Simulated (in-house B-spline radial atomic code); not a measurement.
Es⁶⁺. Computed with a B-spline radial atomic code. Model: all-electron spherical atom, spin shells full or empty, radial basis limit, no spin-orbit coupling, Breit or QED, empty-state partial waves extrapolated as (l+1/2)^-4, RPA, G0W0 and static COHSEX of the highest shell as one setting changes (uncorrelated shells keep exact exchange).

Without the two-electron picture change, core correlation of heavy ions comes too large.

Given: element Es; charge 6; filled core Rn; hamiltonian one-electron scalar X2C; mean-field start Hartree-Fock; highest l of empty states 9; nuclear rms radius 5.8505 fm; highest mean-field shell 5f up.

Shell: 5f 7 0 (electrons up and down).

```json
{"lowest nl shells left uncorrelated": "0", "RPA correlation energy (hartree)": "-8.348", "G0W0 level (eV)": "-99.058", "G0W0 minus most complete (meV)": "0", "COHSEX level (eV)": "-102.74", "linearised minus solved G0W0 (meV)": "0"}
{"lowest nl shells left uncorrelated": "1", "RPA correlation energy (hartree)": "-8.0211", "G0W0 level (eV)": "-99.058", "G0W0 minus most complete (meV)": "0", "COHSEX level (eV)": "-102.74", "linearised minus solved G0W0 (meV)": "0"}
{"lowest nl shells left uncorrelated": "2", "RPA correlation energy (hartree)": "-7.789", "G0W0 level (eV)": "-99.058", "G0W0 minus most complete (meV)": "0.1", "COHSEX level (eV)": "-102.74", "linearised minus solved G0W0 (meV)": "0"}
{"lowest nl shells left uncorrelated": "3", "RPA correlation energy (hartree)": "-7.1277", "G0W0 level (eV)": "-99.058", "G0W0 minus most complete (meV)": "0.6", "COHSEX level (eV)": "-102.74", "linearised minus solved G0W0 (meV)": "0"}
{"lowest nl shells left uncorrelated": "4", "RPA correlation energy (hartree)": "-6.9241", "G0W0 level (eV)": "-99.056", "G0W0 minus most complete (meV)": "2.1", "COHSEX level (eV)": "-102.74", "linearised minus solved G0W0 (meV)": "0"}
{"lowest nl shells left uncorrelated": "5", "RPA correlation energy (hartree)": "-6.2876", "G0W0 level (eV)": "-99.05", "G0W0 minus most complete (meV)": "8", "COHSEX level (eV)": "-102.73", "linearised minus solved G0W0 (meV)": "0"}
{"lowest nl shells left uncorrelated": "6", "RPA correlation energy (hartree)": "-5.2113", "G0W0 level (eV)": "-99.048", "G0W0 minus most complete (meV)": "10.5", "COHSEX level (eV)": "-102.77", "linearised minus solved G0W0 (meV)": "0"}
{"lowest nl shells left uncorrelated": "7", "RPA correlation energy (hartree)": "-5.0281", "G0W0 level (eV)": "-99.044", "G0W0 minus most complete (meV)": "14.6", "COHSEX level (eV)": "-102.76", "linearised minus solved G0W0 (meV)": "0"}
{"lowest nl shells left uncorrelated": "8", "RPA correlation energy (hartree)": "-4.4731", "G0W0 level (eV)": "-99.029", "G0W0 minus most complete (meV)": "29.3", "COHSEX level (eV)": "-102.72", "linearised minus solved G0W0 (meV)": "0"}
{"lowest nl shells left uncorrelated": "9", "RPA correlation energy (hartree)": "-3.5019", "G0W0 level (eV)": "-99", "G0W0 minus most complete (meV)": "58.4", "COHSEX level (eV)": "-102.65", "linearised minus solved G0W0 (meV)": "0"}
{"lowest nl shells left uncorrelated": "10", "RPA correlation energy (hartree)": "-2.1111", "G0W0 level (eV)": "-98.955", "G0W0 minus most complete (meV)": "103", "COHSEX level (eV)": "-102.46", "linearised minus solved G0W0 (meV)": "0"}
{"lowest nl shells left uncorrelated": "11", "RPA correlation energy (hartree)": "?", "G0W0 level (eV)": "?", "G0W0 minus most complete (meV)": "?", "COHSEX level (eV)": "?", "linearised minus solved G0W0 (meV)": "?"}
{"lowest nl shells left uncorrelated": "12", "RPA correlation energy (hartree)": "?", "G0W0 level (eV)": "?", "G0W0 minus most complete (meV)": "?", "COHSEX level (eV)": "?", "linearised minus solved G0W0 (meV)": "?"}
{"lowest nl shells left uncorrelated": "13", "RPA correlation energy (hartree)": "-0.71967", "G0W0 level (eV)": "-99.094", "G0W0 minus most complete (meV)": "-35.6", "COHSEX level (eV)": "-102.24", "linearised minus solved G0W0 (meV)": "0"}
{"lowest nl shells left uncorrelated": "14", "RPA correlation energy (hartree)": "-0.59339", "G0W0 level (eV)": "-99.159", "G0W0 minus most complete (meV)": "-100.3", "COHSEX level (eV)": "-102.11", "linearised minus solved G0W0 (meV)": "0"}
{"lowest nl shells left uncorrelated": "15", "RPA correlation energy (hartree)": "-0.20275", "G0W0 level (eV)": "-99.518", "G0W0 minus most complete (meV)": "-460", "COHSEX level (eV)": "-101.35", "linearised minus solved G0W0 (meV)": "0"}
```

**Question.** What follows for lowest nl shells left uncorrelated = 11?

**Answer.** RPA correlation energy -1.9758 hartree; G0W0 level -98.936 eV; G0W0 minus most complete 122 meV; COHSEX level -102.42 eV; linearised minus solved G0W0 0 meV.

**Question.** What follows for lowest nl shells left uncorrelated = 12?

**Answer.** RPA correlation energy -1.5455 hartree; G0W0 level -98.898 eV; G0W0 minus most complete 160.3 meV; COHSEX level -102.26 eV; linearised minus solved G0W0 0 meV.

Timing: 16 timed runs behind this took 2.6 to 17 s of wall time each (median 9.6 s), on one thread of Arm Neoverse N1. The hosts were shared with other jobs, which can slow a run.
